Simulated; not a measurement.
Values are calculated unless marked as measured or tabulated.
Neutral tin, 50 electrons, occupied as [Kr] 4d10 5s2 5p2.

Level of theory: scalar-relativistic Kohn-Sham, BP86, spin-polarised, spherical densities, point nucleus; open shells are filled with parallel spins first (spin-orbit coupling, left out, can overturn this in heavy ions) (a radial shooting solver on a logarithmic mesh with Libxc functionals).

Energy parts (hartree):
part                        energy
total                  -6178.34729
kinetic                 6450.74432
electron-nucleus      -14939.39637
Hartree                 2476.22729
exchange-correlation    -165.92252

Orbitals (lengths in bohr, moments of r in powers of bohr; r(max) is where P^2 peaks; r(90%) holds 90 % of the orbital's charge):
orbital,occ.,eigenvalue (hartree),r(max),r(90%)
1s up,1,-1066.451,0.01877,0.0522
1s down,1,-1066.450,0.01877,0.0522
2s up,1,-160.9911,0.1061,0.194
2s down,1,-160.9908,0.1061,0.194
2p up,3,-144.5229,0.08493,0.178
2p down,3,-144.5221,0.08494,0.178
3s up,1,-31.06605,0.3075,0.499
3s down,1,-31.06512,0.3075,0.499
3p up,3,-25.68494,0.3009,0.507
3p down,3,-25.68388,0.3009,0.507
3d up,5,-17.40026,0.2511,0.496
3d down,5,-17.39930,0.2511,0.496
4s up,1,-4.92022,0.7452,1.18
4s down,1,-4.91812,0.7453,1.18
4p up,3,-3.29431,0.7880,1.30
4p down,3,-3.29202,0.7881,1.30
4d up,5,-0.94938,0.8868,1.72
4d down,5,-0.94350,0.8864,1.71
5s up,1,-0.40765,2.024,3.57
5s down,1,-0.36669,1.996,3.55
5p up,2,-0.15611,2.562,4.87
5p down,0,-0.11269,2.543,5.16

The highest occupied level is 5p up at -4.248 eV. Spin moment in Bohr magnetons: 2. Summed over all electrons, <r^2> = 60.39 bohr^2, which gives a Langevin (diamagnetic) susceptibility term of -47.8 x 10^-6 cm^3/mol. For comparison, the ionisation energy in NIST's Atomic Spectra Database is 7.344 eV (measured). In exact Kohn-Sham theory the highest level is minus the ionisation energy, but local and semilocal functionals leave it too shallow, through self-interaction and a potential that decays too fast; potentials with the right tail come closer. The density falls to 0.001 e/bohr^3 at r = 4.71 bohr.

The calculation behind this took 0.25 s on one thread (processor not recorded).
